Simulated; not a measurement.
Reaction (cleavage of the Si–B bond): `CB[SiH2]BC` + H₂S → `CB[SiH2]S` + `BC`

Calculated with an electronic-structure code (gas phase, PBE0-D4/def2-TZVP geometries, no zero-point term in ΔE). CBS: MP2 limit from def2 TZ/QZ plus the TZ coupled-cluster correction, frozen cores. This one scheme is used for every species. DFT in def2-TZVPP. One conformer a species, not always the lowest.

`CB[SiH2]BC`:

Cartesian coordinates in Å:
```
C 0.708 2.586 0.037
B 0.323 1.298 0.812
Si -1.197 0.089 0.270
B -0.249 -1.307 -0.835
C 0.255 -2.655 -0.253
H 0.278 3.400 0.645
H 1.784 2.786 0.015
H 0.286 2.690 -0.964
H 0.968 0.997 1.780
H -2.219 0.827 -0.531
H -1.864 -0.522 1.458
H -0.058 -1.076 -1.998
H 0.308 -2.720 0.835
H -0.512 -3.383 -0.572
H 1.188 -3.011 -0.698
```

H₂S:

```xyz
3

S    -0.574    0.232   -0.024
H     0.331    0.089    0.956
H     0.243   -0.321   -0.932
```

`CB[SiH2]S`:

```xyz
11

C     1.183    1.063   -0.855
B     0.875   -0.399   -0.451
Si   -0.771   -0.975    0.560
S    -2.000    0.752    0.909
H     1.815    1.168   -1.739
H     1.796    1.427   -0.010
H     0.326    1.736   -0.916
H     1.682   -1.256   -0.690
H    -0.405   -1.617    1.856
H    -1.525   -1.996   -0.224
H    -2.976    0.099    1.560
```

`BC`:

```xyz
7

B     0.464    0.485    0.568
C    -0.328   -0.321   -0.490
H     1.586    0.181    0.861
H    -0.050    1.389    1.165
H     0.282   -0.834   -1.236
H    -0.808   -1.119    0.105
H    -1.144    0.220   -0.972
```

CCSD(T)/CBS gives -69.4 kJ/mol.

Problem. Another level gave -64.5 kJ/mol. Which?
A. B2PLYP/def2-TZVPP
B. PBE-D4/def2-TZVPP
C. r2SCAN-D4/def2-TZVPP
D. SCS-MP2/def2-TZVPP

Solution. C. r2SCAN-D4 -64.5, PBE-D4 -56.6, B2PLYP -71.1, SCS-MP2/def2-TZVPP -76.1 kJ/mol.

Largest T1 diagnostic among the species: 0.013.

In def2-TZVPP, CCSD(T) changes the Hartree–Fock value by +18.8 kJ/mol (the triples alone add +1.9 kJ/mol) and MP2 changes it by +8.8 kJ/mol. From PBE to PBE0 (25 % exact exchange), in def2-TZVPP and without D4, ΔE moves by −7.4 kJ/mol.

CCSD(T)/CBS has its own doubt, a few kJ/mol and more with outer-core shells, so smaller differences from it don't rank the levels.

Wall times of runs on species here (3 to 15 atoms): PBE-D4/def2-TZVPP single point (4 runs), 0.2 to 3 s each on 2 to 4 threads; PBE0-D4/def2-TZVPP single point (4 runs), 0.25 to 3.6 s each on 2 to 4 threads; r2SCAN-D4/def2-TZVPP single point (4 runs), 0.45 to 6 s each on 2 to 4 threads; PBE0-D4/def2-TZVP relaxation (4 runs), 0.6 to 58 s each on 2 to 4 threads; PBE0-D4/def2-TZVP vibrational analysis (3 runs), 2.9 s to 2.7 min each on 2 threads; CCSD(T)/def2-TZVPP single point (4 runs), 0.3 s to 13 min each on 2 to 4 threads. The processor was Arm Neoverse V2 (where recorded). Some hosts were shared, so the times are rough. The program was a development build.
